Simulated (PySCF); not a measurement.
A GIAO shielding run with PySCF 2.14.0 with density-fitted response routines (density fitting, non-relativistic, gas phase) on SMILES CCNC[SiH2]C#N, C₄H₁₀N₂Si:

```
$ OMP_NUM_THREADS=1 python probes_run.py task.json out

{"job": {"kind": "nmr", "xc": "PBE0", "basis": "pcSseg-1"}, "charge": 0, "multiplicity": 1}
C     -1.635911    -0.920402    -0.724122
C     -1.026143    -0.632924     0.650732
N     -0.727449     0.757827     0.930657
C      0.275207     1.379007     0.079984
Si     2.006606     0.610975     0.328418
C      2.106986    -0.948897    -0.700621
N      2.154055    -1.899492    -1.339231
H     -1.908515    -1.969725    -0.793258
H     -2.530420    -0.317701    -0.877675
H     -0.925371    -0.705005    -1.518873
H     -0.099103    -1.204677     0.760136
H     -1.719262    -0.965027     1.429713
H     -1.587866     1.297479     0.891893
H      0.328160     2.430709     0.375406
H      0.002059     1.372307    -0.988217
H      2.247996     0.230940     1.718372
H      3.031972     1.496637    -0.233224
```

Hardware: 1 thread of an Arm Neoverse N1, shared host. The job also computes population analyses, field gradients.

**Question.** How large is the calculation?

**Answer.** 62 electrons, 176 basis functions and 925 auxiliary functions.

**Question.** How long does it take, and how much memory does it need?

**Answer.** 55 s of wall time, with 14 SCF cycles and 5 response iterations; peak memory 0.8 GiB. Times on a shared host scatter by some tens of per cent.
